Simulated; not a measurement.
C8H16I2NiO2⁺, that is NiI2(THF)2 with one electron fewer. Charge 1, multiplicity 4. Geometry r2SCAN-D4/def2-SVP, that of the neutral triplet; atoms count from 1.

```csv
atom,x (Å),y (Å),z (Å)
Ni1,0.379,-0.134,-1.492
I2,-1.047,-1.888,-2.633
I3,2.247,1.459,-2.113
O4,0.970,-1.041,0.196
C5,2.141,-1.890,0.019
C6,1.949,-3.024,1.013
C7,0.425,-3.163,1.049
C8,-0.020,-1.713,1.023
H9,3.032,-1.267,0.184
H10,2.141,-2.253,-1.024
H11,2.463,-3.943,0.693
H12,2.338,-2.742,2.006
H13,0.063,-3.676,0.143
H14,0.053,-3.703,1.932
H15,-1.005,-1.546,0.564
H16,0.011,-1.247,2.024
O17,-0.896,1.018,-0.459
C18,-1.817,1.768,-1.304
C19,-2.073,3.060,-0.544
C20,-0.739,3.278,0.173
C21,-0.382,1.868,0.604
H22,-2.702,1.138,-1.471
H23,-1.316,1.953,-2.271
H24,-2.348,3.886,-1.217
H25,-2.890,2.927,0.185
H26,0.022,3.652,-0.533
H27,-0.804,3.976,1.021
H28,0.697,1.676,0.691
H29,-0.891,1.575,1.540
```

In the def2 sets I takes a core potential; there is no spin–orbit coupling. Single mean-field runs in def2-TZVP are fitted with def2-universal-jkfit.

**Question.** Estimate the Mulliken populations from the PBE0/def2-TZVP orbitals of the program.

**Answer.** 
```json
{"atom": "Ni1", "charge (e)": "0.31", "spin (α − β)": "1.68", "d electrons": "8.48"}
{"atom": "I2", "charge (e)": "0.02", "spin (α − β)": "0.58", "d electrons": "–"}
{"atom": "I3", "charge (e)": "0.02", "spin (α − β)": "0.58", "d electrons": "–"}
{"atom": "O4", "charge (e)": "-0.24", "spin (α − β)": "0.07", "d electrons": "–"}
{"atom": "C5", "charge (e)": "-0.09", "spin (α − β)": "0.00", "d electrons": "–"}
{"atom": "C6", "charge (e)": "-0.21", "spin (α − β)": "0.00", "d electrons": "–"}
{"atom": "C7", "charge (e)": "-0.20", "spin (α − β)": "0.00", "d electrons": "–"}
{"atom": "C8", "charge (e)": "-0.10", "spin (α − β)": "0.00", "d electrons": "–"}
{"atom": "H9", "charge (e)": "0.16", "spin (α − β)": "0.00", "d electrons": "–"}
{"atom": "H10", "charge (e)": "0.14", "spin (α − β)": "0.00", "d electrons": "–"}
{"atom": "H11", "charge (e)": "0.16", "spin (α − β)": "0.00", "d electrons": "–"}
{"atom": "H12", "charge (e)": "0.14", "spin (α − β)": "0.00", "d electrons": "–"}
{"atom": "H13", "charge (e)": "0.13", "spin (α − β)": "0.00", "d electrons": "–"}
{"atom": "H14", "charge (e)": "0.16", "spin (α − β)": "0.00", "d electrons": "–"}
{"atom": "H15", "charge (e)": "0.15", "spin (α − β)": "0.00", "d electrons": "–"}
{"atom": "H16", "charge (e)": "0.14", "spin (α − β)": "0.00", "d electrons": "–"}
{"atom": "O17", "charge (e)": "-0.24", "spin (α − β)": "0.07", "d electrons": "–"}
{"atom": "C18", "charge (e)": "-0.09", "spin (α − β)": "0.00", "d electrons": "–"}
{"atom": "C19", "charge (e)": "-0.21", "spin (α − β)": "0.00", "d electrons": "–"}
{"atom": "C20", "charge (e)": "-0.20", "spin (α − β)": "0.00", "d electrons": "–"}
{"atom": "C21", "charge (e)": "-0.10", "spin (α − β)": "0.00", "d electrons": "–"}
{"atom": "H22", "charge (e)": "0.16", "spin (α − β)": "0.00", "d electrons": "–"}
{"atom": "H23", "charge (e)": "0.14", "spin (α − β)": "0.00", "d electrons": "–"}
{"atom": "H24", "charge (e)": "0.16", "spin (α − β)": "0.00", "d electrons": "–"}
{"atom": "H25", "charge (e)": "0.14", "spin (α − β)": "0.00", "d electrons": "–"}
{"atom": "H26", "charge (e)": "0.13", "spin (α − β)": "0.00", "d electrons": "–"}
{"atom": "H27", "charge (e)": "0.16", "spin (α − β)": "0.00", "d electrons": "–"}
{"atom": "H28", "charge (e)": "0.15", "spin (α − β)": "0.00", "d electrons": "–"}
{"atom": "H29", "charge (e)": "0.14", "spin (α − β)": "0.00", "d electrons": "–"}
```
Mulliken values and Mayer orders depend strongly on the basis.

**Question.** Where does the spin sit?

**Answer.** Summed by element: Ni 1.68, I 1.16, O 0.14, C 0.01, H 0.02, of 3 unpaired in all. Largest on single atoms: Ni1 1.68, I2 0.58, I3 0.58.

**Question.** And the Mayer bond orders between bonded heavy atoms (over 0.3)?

**Answer.** Ni1–I2 0.98 (2.53 Å); Ni1–I3 0.98 (2.53 Å); Ni1–O4 0.46 (2.01 Å); Ni1–O17 0.46 (2.01 Å); O4–C5 0.83 (1.46 Å); O4–C8 0.82 (1.45 Å); C5–C6 1.03 (1.52 Å); C6–C7 0.98 (1.53 Å); C7–C8 1.02 (1.52 Å); O17–C18 0.83 (1.46 Å); O17–C21 0.82 (1.45 Å); C18–C19 1.03 (1.52 Å); C19–C20 0.98 (1.53 Å); C20–C21 1.02 (1.52 Å). Values over 0.3 also appear between atoms too far apart for a bond (I2–I3 0.36 at 4.73 Å); they arise where an orbital or an unpaired electron spreads over both atoms.
